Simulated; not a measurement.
Reactions of CH2BClF2, SMILES `FBC(F)Cl`.

Calculated with an electronic-structure code (gas phase, PBE0-D4/def2-TZVP geometries, no zero-point term in ΔE). CBS: MP2 limit from def2 TZ/QZ plus the TZ coupled-cluster correction, frozen cores. This one scheme is used for every species. Double bonds are as drawn, so ΔE can hold a change between cis and trans. Functionals use def2-TZVPP. B3LYP here is the variant with VWN-RPA as its local correlation; programs differ in this. For Br outer-core shells are correlated without core-valence functions, which leaves a few kJ/mol of doubt a bond. Scalar relativity is left out up to krypton. Each species was taken in one conformer, which may not be the lowest. Close contacts that the SMILES don't draw, and that count in the energies: N···B 1.92 Å in `B/C=N\BO`; N···B 1.97 Å in `B/C=N\BF`; Cl···B 2.15 Å in `BC(F)Cl`.

```tsv
reaction	B2PLYP (kJ/mol)	B3LYP-D4 (kJ/mol)
`FBC(F)Cl` + `CC1N[SiH2]1` → `FBC1N[SiH2]1` + `CC(F)Cl`	-53	-51
`FBC(F)Cl` + `FCO[SiH3]` → `FBOCF` + `FC([SiH3])Cl`	-38	-39
`FBC(F)Cl` + `B/C=N\BO` → `B/C=N\BF` + `OBC(F)Cl`	-24	-25
`FBC(F)Cl` + H₂ → `BC(F)Cl` + H–F	118	120
`FBC(F)Cl` + `COCF` → `COCBF` + `FC(F)Cl`	8	8
`FBC(F)Cl` + H₂O → `OC(F)Cl` + `BF`	30	31
`FBC(F)Cl` + `OC(F)[SiH3]` → `OBC(F)Cl` + `FC(F)[SiH3]`	-2	-3
`FBC(F)Cl` + HBr → `FBBr` + `FCCl`	-88	-84
`FBC(F)Cl` + `BrCBr` → `FBBr` + `FC(Cl)CBr`	-126	-121
`FBC(F)Cl` + `OC(F)(F)F` → `FBOC(F)(F)F` + `FCCl`	-133	-131
```

Question: Give the CCSD(T)/CBS values in the same order. (An estimate is asked.)

Answer: the program gave: -55, -40, -25, 110, 7, 38, -2, -88, -133, -132 kJ/mol.

Largest T1 diagnostic: 0.016, for `B/C=N\BF`.

Wall times of runs on species here (2 to 11 atoms): PBE0-D4/def2-TZVPP single point (28 runs), 0.05 to 4.8 s each; B3LYP-D4/def2-TZVPP single point (28 runs), 0.1 to 6.5 s each; PBE0-D4/def2-TZVP relaxation (27 runs), 0.15 to 48 s each; CCSD(T)/def2-TZVPP single point (28 runs), 0.1 s to 8 min each; PBE0-D4/def2-TZVP vibrational analysis (25 runs), 0.15 s to 3.3 min each. They ran on 2 to 4 threads of various AMD EPYC, Arm Neoverse and Intel Xeon processors (where recorded). Some hosts were shared, and the program was a development build.
